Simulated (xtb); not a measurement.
CH₃BO, charge -1, doublet, at a GFN2-xTB geometry (a state made from the parent by changing its charge; the spin is typed, not shown lowest); GFN2-xTB (xtb 6.7.1).

The xtb input:
```
$ xtb mol.xyz --gfn 2 --chrg -1 --uhf 1 --acc 30 --json

# file mol.xyz
6

B     -1.23168269    -0.14355173    -0.44830487
H     -1.75682116    -0.54712582     0.58014082
H     -1.61456931     0.98335581    -0.71417730
H     -1.47745118    -0.89102625    -1.38148987
O      1.10898769     0.14207530     0.67742759
C      0.35589228     0.00599207    -0.27706167
```

Output, abridged:

```
   ID    Z sym.   atoms
    1    5 B      1
    2    1 H      2-4
    3    8 O      5
    4    6 C      6

           -------------------------------------------------
          |                Calculation Setup                |
           -------------------------------------------------

           -------------------------------------------------
          |                 G F N 2 - x T B                 |
           -------------------------------------------------

          ...................................................
          :                      SETUP                      :
          :.................................................:
          :  # basis functions                  15          :
          :  # atomic orbitals                  15          :
          :  # shells                            9          :
          :  # electrons                        17          :
          :  max. iterations                   250          :
          :  Hamiltonian                  GFN2-xTB          :
          :  restarted?                      false          :
          :  GBSA solvation                  false          :
          :  PC potential                    false          :
          :  electronic temp.          300.0000000     K    :
          :  accuracy                   30.0000000          :
          :  -> integral cutoff          0.2000000E+02      :
          :  -> integral neglect         0.3000000E-06      :
          :  -> SCF convergence          0.3000000E-04 Eh   :
          :  -> wf. convergence          0.3000000E-02 e    :
          :  Broyden damping             0.4000000          :
          :  net charge                         -1          :
          :  unpaired electrons                  1          :
          ...................................................

 iter      E             dE          RMSdq      gap      omega  full diag
   1     -8.9612258 -0.896123E+01  0.103E+01    0.70       0.0  T
   2     -9.1233450 -0.162119E+00  0.606E+00    0.89       1.0  T
   3     -9.1347784 -0.114334E-01  0.308E+00    0.76       1.0  T
   4     -9.1405807 -0.580232E-02  0.122E+00    0.77       1.0  T
   5     -9.1431368 -0.255604E-02  0.824E-01    0.74       1.0  T
   6     -9.1460848 -0.294802E-02  0.191E-01    0.76       1.0  T
   7     -9.1462760 -0.191248E-03  0.643E-02    0.76       1.0  T
   8     -9.1462789 -0.284018E-05  0.210E-02    0.76       1.9  T
[...]
         :: total energy              -9.080384139057 Eh    ::
[...]
        15                          0.8243791              22.4325
      -------------------------------------------------------------
                  HL-Gap            0.0277791 Eh            0.7559 eV
             Fermi-level           -0.0667513 Eh           -1.8164 eV

     #   Z          covCN         q      C6AA      α(0)
     1   5 B        3.639     0.180    19.270     7.154
     2   1 H        0.913    -0.247    15.149     6.088
     3   1 H        0.915    -0.231    13.502     5.747
     4   1 H        0.915    -0.253    15.839     6.225
     5   8 O        0.855    -0.430    22.290     6.330
     6   6 C        1.751    -0.019    31.799     9.120

 Mol. C6AA /au·bohr⁶  :        687.428083
 Mol. C8AA /au·bohr⁸  :      14169.284763
 Mol. α(0) /au        :         40.664470

Wiberg/Mayer (AO) data.
largest (>0.10) Wiberg bond orders for each atom

 ---------------------------------------------------------------------------
     #   Z sym  total        # sym  WBO       # sym  WBO       # sym  WBO
 ---------------------------------------------------------------------------
     1   5 B    3.617 --     4 H    0.905     2 H    0.897     6 C    0.894
                             3 H    0.878
     2   1 H    0.938 --     1 B    0.897
     3   1 H    0.946 --     1 B    0.878
     4   1 H    0.936 --     1 B    0.905
     5   8 O    2.124 --     6 C    2.032
     6   6 C    3.010 --     5 O    2.032     1 B    0.894
 ---------------------------------------------------------------------------

Topologies differ in total number of bonds
Writing topology from bond orders to xtbtopo.mol

molecular dipole:
                 x           y           z       tot (Debye)
 q only:        0.898       0.087       0.009
   full:        0.875       0.112       0.187       2.293
molecular quadrupole (traceless):
                xx          xy          yy          xz          yz          zz
 q only:       -5.356      -1.282       3.597      -4.033      -0.538       1.759
  q+dip:       -5.571      -1.347       4.031      -4.376      -0.645       1.539
   full:       -5.825      -1.537       4.789      -4.491      -0.720       1.037

           -------------------------------------------------
          | TOTAL ENERGY               -9.080384139057 Eh   |
          | GRADIENT NORM               0.000108288926 Eh/α |
          | HOMO-LUMO GAP               0.755907591585 eV   |
           -------------------------------------------------

normal termination of xtb
```
